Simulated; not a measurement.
Species: BF2, charge -1, multiplicity 1. SMILES: F[B-]F
Geometry: optimised at B3LYP-D3(BJ)/def2-TZVP.

Computed values are from the program. Conventions: valence correlation only, UHF/UKS for unpaired electrons, spin-orbit terms neglected. Non-relativistic. CBS marks a two-point X^-3 extrapolation of the correlation energy; Hartree-Fock from the larger set.

In the largest basis the Hartree-Fock reference is not the lowest determinant (it is unstable), so HF and MP2 rows are strained. 

Question: What is the zero-point energy at B3LYP-D3(BJ)/def2-TZVP, harmonic?

Answer: 14.7 kJ/mol.

Question: What is the T1 diagnostic at CCSD/aug-cc-pVQZ?

Answer: 0.015.

Question: What is the highest harmonic wavenumber at B3LYP-D3(BJ)/def2-TZVP?

Answer: 976 cm⁻¹.

Question: What is the total energy at CCSD(T)/CBS(aug-cc-pVTZ,aug-cc-pVQZ)?

Answer: -224.4462 Eh.

Question: What is the entropy, 298 K, 1 atm at B3LYP-D3(BJ)/def2-TZVP?

Answer: 58.1 cal/(mol K), RRHO.
